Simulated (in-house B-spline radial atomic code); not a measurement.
Ionising Bk VIII (Bk7+) with different functionals

Computed with a B-spline radial code for spherical atoms: scalar-relativistic (spin-free X2C) Hamiltonian, Fermi nucleus of rms radius 5.81532 fm, spin-polarised at highest spin, spherical fractional occupations for the functionals, the average over the highest-spin determinants for Hartree-Fock. The ionisation energy is the difference of two self-consistent energies, [Rn] 5f4 → [Xe] 4f14 5d10 5f6 6s2 6p3, without Breit or QED terms; ε is the level of the shell that loses the electron (its least bound occupied spin orbital). The two configurations differ by more than the removed electron. There is no spin-orbit coupling in this Hamiltonian.

Hybrids are left out here: with spherical fractional occupations of an open shell their exact exchange keeps a self-interaction that integer-occupation calculations don't have.

```
           method          rung  ΔSCF (eV)  -ε(6p) (eV)
     Hartree-Fock  Hartree-Fock     124.71       116.85
         LDA VWN5           LDA     128.06       110.48
         LDA PW92           LDA     128.08       110.47
LDA exchange-only           LDA     124.68       108.53
              PBE           GGA     126.23       110.11
           PBEsol           GGA     126.54       110.20
             BLYP           GGA     127.39       109.91
             RPBE           GGA     125.75       110.06
             PW91           GGA     126.56       110.21
             BP86           GGA     127.00       110.27
             AM05           GGA     126.74       110.25
             OLYP           GGA     124.85       110.36
             TPSS      meta-GGA     125.92       110.20
             SCAN      meta-GGA     127.28       110.92
           r2SCAN      meta-GGA     125.20       110.71
            M06-L      meta-GGA     123.78       109.68
          revTPSS      meta-GGA     125.82       110.31
```

Question: Among the functionals, which spreads more, the ΔSCF values or the orbital energies?

Answer: The ΔSCF values: ΔSCF values span about 4.29 eV and the orbital energies 2.39 eV.

Question: How do they compare with the NIST value?

Answer: NIST lists 114 eV ± 6 (tabulated theory, ground level to ground level). Errors run from +9.78 to +14.08 eV. The correlated functionals all miss on the same side by more than they spread, so the cause is common to them (spin-orbit coupling, Breit-QED terms, multiplet and fine-structure energies, or a listed next ion that isn't the cheapest removal here) and closeness doesn't rank the functionals. Hartree-Fock also lacks correlation.

Timing: 17 timed runs behind this needed 0.3 to 1.2 s of wall time each (median 0.34 s), on one thread (processor not recorded).
